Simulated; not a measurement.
Correlation energies from several functionals, in hartree. Species: Ar14+ [He] 2s2; Hf44+ [Ar] 3d10; Sn3+ [Kr] 4d10 5s1. Method: non-relativistic Kohn-Sham, LDA (Slater exchange, Perdew-Wang correlation), spin-polarised, spherical densities, point nucleus; computed with a radial shooting solver on a logarithmic mesh with Libxc functionals. Every spin shell is full or empty, so the densities are truly spherical. Functionals are evaluated on that one density, not self-consistently.

| functional | Ar14+ | Hf44+ | Sn3+ |
|---|---|---|---|
| PW92 | -0.40166 | -3.5800 | -4.6203 |
| PZ | -0.40147 | -3.5926 | -4.6180 |
| Wigner | -0.21734 | -1.5598 | -2.5178 |
| PBEsol | -0.13649 | -1.9022 | -2.9019 |
| OP (B88) | -0.15776 | -1.5762 | -2.3731 |
| TPSS | -0.11090 | -1.6567 | -2.5668 |
| revTPSS | -0.11455 | -1.6678 | -2.5946 |
| B95 | -0.17461 | -2.3614 | -3.1439 |
| Tao-Mo | -0.087164 | -1.5953 | -2.4807 |

Time and hardware: 3 timed runs behind this needed 0.11 to 0.29 s of wall time each, on one thread (processor not recorded).
